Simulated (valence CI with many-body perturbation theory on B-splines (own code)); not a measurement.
## Bk84+: electric-dipole lines

Level of theory: relativistic CI+MBPT: three valence electrons over a frozen Dirac-Fock core [Ne], radial functions for each j: 11 s, 11 p, 9 d, 7 f, 5 g, 2 h, 1 i, with the one-electron correlation potential Σ1, the two-electron term Σ2, the three-electron term Σ3, Breit, model QED; selected CI, second order for the rest (own B-spline code, finite nucleus).

No measured spectrum was set against this ion. As an estimate, large intervals hold to a few tenths of a per cent, small ones and those within an open d or f shell to about a per cent.

Lines 101 to 150 of 273 in falling wavelength, among levels below 4078.0 eV, chosen from the strongest by gf and those to the six lowest levels. Wavelengths and rates use the calculated energies. Electric multipoles are in the length gauge, E1 and E2 with the static RPA response of the core. Weak lines are less certain than strong ones. Lines between different terms over intervals too small for the method are left out, as are lines whose strength nearly cancels. The highest levels of a list are the least certain.

Levels are named by their leading jj configuration (3d3/2^4 stands for four electrons in 3d with j = 3/2), which in mixed levels can hold well under half, so a name can repeat and another be missing. Letters in brackets count levels of one name in rising energy.

| λ vac (Å) | Upper | Lower | A (s⁻¹) | log gf | Branch % |
| --- | --- | --- | --- | --- | --- |
| 14.83 | (3p1/2^2 3d3/2) J=3/2 | (3s^2 3p3/2) J=3/2 | 2.59e+08 | -4.47 | 0.1 |
| 11.10 | (3s^2 3p3/2) J=3/2 | (3s 3p1/2^2) J=1/2 | 1.23e+10 | -3.04 | 49.4 |
| 7.728 | (3s 3p1/2 3p3/2) J=3/2 [a] | (3s^2 3p1/2) J=1/2 | 2.11e+11 | -2.12 | 93.1 |
| 7.722 | (3s 3p3/2 3d3/2) J=5/2 [b] | (3s^2 3d3/2) J=3/2 | 1.66e+12 | -1.05 | 3.8 |
| 7.715 | (3p1/2 3p3/2 3d3/2) J=3/2 [a] | (3s 3p1/2 3d3/2) J=1/2 | 1.36e+12 | -1.31 | 5.8 |
| 7.693 | (3s 3p3/2 3d5/2) J=5/2 [a] | (3s^2 3d5/2) J=5/2 | 4.62e+12 | -0.61 | 75.2 |
| 7.690 | (3p1/2 3p3/2 3d5/2) J=7/2 [a] | (3s 3p1/2 3d5/2) J=5/2 [b] | 1.46e+12 | -0.98 | 7.2 |
| 7.655 | (3s 3p3/2^2) J=5/2 | (3s^2 3p3/2) J=3/2 | 8.96e+12 | -0.33 | 99.5 |
| 7.647 | (3p1/2 3p3/2^2) J=3/2 | (3s 3p1/2 3p3/2) J=1/2 | 1.29e+13 | -0.34 | 43.5 |
| 7.644 | (3s 3p3/2 3d5/2) J=7/2 [a] | (3s^2 3d5/2) J=5/2 | 8.03e+11 | -1.25 | 33.1 |
| 7.635 | (3p1/2 3p3/2 3d5/2) J=3/2 [a] | (3s 3p1/2 3d5/2) J=3/2 | 1.00e+13 | -0.45 | 58.9 |
| 7.622 | (3p1/2 3p3/2 3d5/2) J=7/2 [a] | (3s 3p1/2 3d5/2) J=7/2 | 1.97e+12 | -0.86 | 9.6 |
| 7.620 | (3p1/2 3p3/2 3d3/2) J=3/2 [b] | (3s 3p1/2 3d3/2) J=3/2 [b] | 1.38e+12 | -1.32 | 3.5 |
| 7.616 | (3s 3p3/2 3d3/2) J=5/2 [a] | (3s 3p1/2 3p3/2) J=3/2 [b] | 6.17e+12 | -0.49 | 55.4 |
| 7.610 | (3s 3p3/2 3d5/2) J=3/2 [a] | (3s^2 3d5/2) J=5/2 | 3.08e+12 | -0.97 | 62.7 |
| 7.601 | (3p1/2 3p3/2 3d3/2) J=5/2 [b] | (3s 3p1/2 3d3/2) J=3/2 [b] | 1.38e+13 | -0.14 | 38.8 |
| 7.600 | (3p1/2 3p3/2 3d5/2) J=5/2 [a] | (3s 3p1/2 3d5/2) J=5/2 [b] | 7.15e+12 | -0.43 | 61.2 |
| 7.599 | (3s 3p1/2 3d3/2) J=3/2 [a] | (3s 3p1/2^2) J=1/2 | 1.36e+11 | -2.33 | 79.6 |
| 7.592 | (3p1/2 3p3/2 3d5/2) J=9/2 | (3s 3p1/2 3d5/2) J=7/2 | 8.20e+12 | -0.15 | 97.4 |
| 7.585 | (3p1/2 3p3/2 3d3/2) J=5/2 [a] | (3s 3p1/2 3d3/2) J=5/2 | 3.82e+12 | -0.70 | 29.1 |
| 7.556 | (3p1/2 3d3/2^2) J=5/2 | (3p1/2^2 3d3/2) J=3/2 | 6.30e+12 | -0.49 | 97.5 |
| 7.549 | (3p1/2 3p3/2^2) J=3/2 | (3s 3p1/2 3p3/2) J=3/2 [b] | 3.10e+12 | -0.97 | 10.4 |
| 7.547 | (3p1/2 3p3/2 3d5/2) J=7/2 [b] | (3s 3p1/2 3d5/2) J=5/2 [b] | 6.86e+11 | -1.33 | 6.4 |
| 7.538 | (3s 3p3/2 3d3/2) J=3/2 [b] | (3s^2 3d3/2) J=3/2 | 1.11e+13 | -0.42 | 17.8 |
| 7.534 | (3p1/2 3p3/2 3d5/2) J=5/2 [a] | (3s 3p1/2 3d5/2) J=7/2 | 2.14e+12 | -0.96 | 18.4 |
| 7.527 | (3p1/2 3p3/2 3d5/2) J=5/2 [b] | (3s 3p1/2 3d5/2) J=3/2 | 5.03e+12 | -0.59 | 22.4 |
| 7.524 | (3p1/2 3p3/2 3d3/2) J=3/2 [a] | (3s 3p1/2 3d3/2) J=5/2 | 6.44e+12 | -0.66 | 27.5 |
| 7.518 | (3p1/2 3p3/2 3d5/2) J=7/2 [a] | (3s 3p1/2 3d5/2) J=5/2 [a] | 1.68e+13 | 0.06 | 82.2 |
| 7.515 | (3s 3p3/2 3d3/2) J=5/2 [a] | (3s 3p1/2 3p3/2) J=5/2 | 1.25e+12 | -1.20 | 11.2 |
| 7.508 | (3p1/2 3p3/2 3d5/2) J=5/2 [b] | (3s 3p1/2 3d5/2) J=5/2 [b] | 2.46e+12 | -0.90 | 10.9 |
| 7.506 | (3s 3p3/2 3d5/2) J=7/2 [b] | (3s^2 3d5/2) J=5/2 | 3.33e+13 | 0.35 | 97.3 |
| 7.499 | (3s 3p1/2 3p3/2) J=3/2 [b] | (3s^2 3p1/2) J=1/2 | 5.14e+12 | -0.76 | 98.9 |
| 7.496 | (3p1/2 3p3/2 3d3/2) J=1/2 [a] | (3p1/2^2 3p3/2) J=3/2 | 3.69e+12 | -1.21 | 13.1 |
| 7.489 | (3p1/2 3p3/2 3d3/2) J=1/2 [b] | (3s 3p1/2 3d3/2) J=1/2 | 5.84e+12 | -1.01 | 20.7 |
| 7.474 | (3s 3p3/2 3d3/2) J=1/2 [a] | (3s 3p1/2 3p3/2) J=3/2 [b] | 1.40e+12 | -1.63 | 6.0 |
| 7.472 | (3p1/2 3p3/2 3d5/2) J=1/2 | (3s 3p1/2 3d5/2) J=3/2 | 4.60e+12 | -1.11 | 70.1 |
| 7.471 | (3p1/2^2 3p3/2) J=3/2 | (3s 3p1/2^2) J=1/2 | 3.22e+12 | -0.97 | 93.6 |
| 7.470 | (3s 3p3/2 3d3/2) J=5/2 [c] | (3s^2 3d3/2) J=3/2 | 6.13e+13 | 0.49 | 82.5 |
| 7.470 | (3p1/2 3p3/2 3d3/2) J=7/2 | (3s 3p1/2 3d3/2) J=5/2 | 2.47e+13 | 0.22 | 99.0 |
| 7.462 | (3s 3p3/2 3d3/2) J=3/2 [a] | (3s 3p1/2 3p3/2) J=3/2 [b] | 2.13e+12 | -1.15 | 5.2 |
| 7.455 | (3s 3d3/2 3d5/2) J=5/2 [a] | (3s 3p1/2 3d5/2) J=3/2 | 1.29e+12 | -1.19 | 5.2 |
| 7.451 | (3p1/2 3p3/2 3d3/2) J=5/2 [a] | (3s 3p1/2 3d3/2) J=3/2 [a] | 9.05e+12 | -0.35 | 68.8 |
| 7.449 | (3p1/2 3p3/2^2) J=3/2 | (3s 3p1/2 3p3/2) J=5/2 | 5.92e+12 | -0.71 | 19.9 |
| 7.447 | (3p1/2 3p3/2 3d5/2) J=3/2 [a] | (3s 3p1/2 3d5/2) J=5/2 [a] | 4.78e+12 | -0.80 | 28.0 |
| 7.443 | (3p1/2 3p3/2 3d5/2) J=5/2 [b] | (3s 3p1/2 3d5/2) J=7/2 | 4.06e+12 | -0.69 | 18.1 |
| 7.426 | (3p1/2 3p3/2^2) J=1/2 | (3s 3p1/2 3p3/2) J=3/2 [b] | 2.70e+13 | -0.35 | 92.9 |
| 7.418 | (3p1/2 3p3/2 3d5/2) J=3/2 [b] | (3s 3p1/2 3d5/2) J=5/2 [b] | 1.20e+13 | -0.40 | 58.9 |
| 7.416 | (3s 3p3/2 3d3/2) J=1/2 [b] | (3s^2 3d3/2) J=3/2 | 4.58e+13 | -0.12 | 57.4 |
| 7.408 | (3s 3p3/2^2) J=1/2 | (3s^2 3p3/2) J=3/2 | 2.73e+13 | -0.35 | 99.8 |
| 7.405 | (3s 3p1/2 3p3/2) J=1/2 | (3s^2 3p1/2) J=1/2 | 3.74e+13 | -0.21 | 99.8 |

Run time: the calculation behind this took 1.7 min of wall time on one thread of Arm Neoverse V1. The host was shared with other jobs, which can slow a run.
